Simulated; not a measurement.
A set of 12 reactions (redistribution), with CCSD(T)/CBS values in kJ/mol:

```tsv
reaction	ΔE
`C[SiH](S)CO` + `[BH2][GaH][OH]` → `B[SiH](C)CO` + `[OH][GaH][SH]`	-16.3
`[OH][Zr]([OH])([OH])[SH]` + `BCCl` → `[OH][Zr]([OH])([SH])[Cl]` + `BCO`	-9.4
`B[SiH](N)[SiH2]F` + `F[SiH](F)Br` → `B[SiH](F)Br` + `N[SiH](F)[SiH2]F`	5.4
`[SiH3][SiH2][SiH3]` + `CO[Si](N)(O)O` → `CO[Si](N)(O)[SiH3]` + `O[SiH2][SiH3]`	61.6
`[CH3][Al]1[CH2][CH2]1` + `OB([SiH3])CI` → `I[CH2][Al]1[CH2][CH2]1` + `CB(O)[SiH3]`	-1.4
`B[O][AlH][CH2]S` + `CBOC` → `B[O][AlH][CH3]` + `COBCS`	-5.5
`CSB(O)Cl` + `[F][Zn][CH2]Cl` → `OB(Cl)CCl` + `C[S][Zn][F]`	-41.3
`[NH2][GaH][CH2]F` + `F[SiH2]B[SiH3]` → `[NH2][GaH][BH][SiH3]` + `FC[SiH2]F`	-20.5
`[NH]=[Mo](=[NH])([NH2])[F]` + `[NH2][Ga]([NH2])[SH]` → `[NH]=[Mo](=[NH])([NH2])[NH2]` + `[NH2][Ga]([F])[SH]`	13.9
`O=C([SiH3])[SeH]` + `C[Si](F)(F)C=O` → `O=C[Si](F)(F)[SiH3]` + `CC(=O)[SeH]`	26.9
`S[SiH2][TeH]` + `CS[SiH2][SiH2]N` → `CS[SiH2][SiH2]S` + `N[SiH2][TeH]`	-12.8
`[CH3][SnH2][CH2][SiH3]` + `[SH][GaH2]` → `[CH3][SnH2][GaH2]` + `[SiH3]CS`	105.7
```

Calculated with an electronic-structure code (gas phase, PBE0-D4/def2-TZVP geometries, no zero-point term in ΔE). CCSD(T)/CBS is the MP2 limit (def2-TZVPP, def2-QZVPP) plus CCSD(T) − MP2 in def2-TZVPP, frozen cores. Functionals use def2-TZVPP. B3LYP here is the variant with VWN-RPA as its local correlation; programs differ in this. def2 core potentials past Kr. For Br, Ga, I, Mo, Se, Sn, Te, Zr outer-core shells are correlated without core-valence functions, which leaves a few kJ/mol of doubt a bond. Scalar relativity is left out up to krypton. Each species was taken in one conformer, which may not be the lowest. Close contacts that the SMILES don't draw, and that count in the energies: O···B 1.68 Å in `BCO`; Br···B 2.66 Å in `B[SiH](F)Br`; Al···I 2.87 Å in `I[CH2][Al]1[CH2][CH2]1`.

Question: Give the mean, mean absolute and largest difference (level minus CCSD(T)/CBS, kJ/mol) for: r2SCAN-D4, PBE0-D4, B3LYP-D4, B2PLYP, r2SCAN, PBE0, B3LYP, HF/def2-TZVPP, MP2/def2-TZVPP, SCS-MP2/def2-TZVPP, CCSD/def2-TZVPP, MP2/def2-QZVPP, HF/CBS(def2), MP2/CBS(def2). (Estimate.)

Answer: Computed: 
| level | mean | mean absolute | largest |
| --- | --- | --- | --- |
| r2SCAN-D4 | -1.5 | 3.1 | -10.9 |
| PBE0-D4 | -2.6 | 3.8 | -9.7 |
| B3LYP-D4 | -0.9 | 3.1 | -10.0 |
| B2PLYP | -0.7 | 2.1 | -5.3 |
| r2SCAN | -1.5 | 3.2 | -10.9 |
| PBE0 | -2.8 | 3.9 | -11.6 |
| B3LYP | -1.5 | 3.4 | -13.2 |
| HF/def2-TZVPP | 1.1 | 8.2 | 21.8 |
| MP2/def2-TZVPP | 0.3 | 3.7 | 9.4 |
| SCS-MP2/def2-TZVPP | 0.3 | 2.4 | 7.1 |
| CCSD/def2-TZVPP | 0.2 | 2.2 | -4.6 |
| MP2/def2-QZVPP | 0.6 | 2.8 | 5.6 |
| HF/CBS(def2) | 1.1 | 8.6 | 23.1 |
| MP2/CBS(def2) | 0.8 | 2.4 | 5.0 |

The largest T1 diagnostic in the set is 0.022, for `[NH]=[Mo](=[NH])([NH2])[F]` (customary mark 0.02).

CCSD(T)/CBS is a level of theory with its own doubt, and the functionals carry their triple-zeta basis error, so these figures describe this set and don't rank the functionals.

Wall times of runs on species here (5 to 15 atoms): PBE0-D4/def2-TZVPP single point (48 runs), 1.4 to 10 s each on 2 to 4 threads, plus one NVIDIA H100 GPU for 4 of the runs; B3LYP-D4/def2-TZVPP single point (48 runs), 1.9 to 16 s each on 2 to 4 threads, plus one NVIDIA H100 GPU for 4 of the runs; MP2/def2-QZVPP single point (45 runs), 3.3 to 88 s each on 2 to 4 threads, plus one NVIDIA H100 GPU for 5 of the runs; PBE0-D4/def2-TZVP relaxation (48 runs), 7.5 s to 3.3 min each on 2 to 4 threads, plus one NVIDIA H100 GPU for 5 of the runs; CCSD(T)/def2-TZVPP single point (46 runs), 2.4 s to 15 min each on 2 to 4 threads, plus one NVIDIA H100 GPU for 7 of the runs; PBE0-D4/def2-TZVP vibrational analysis (29 runs), 30 s to 4.2 min each on 2 to 4 threads. They ran on various AMD EPYC, Arm Neoverse and Intel Xeon processors (where recorded). Some hosts and some GPUs were shared with other jobs. The program was a development build.
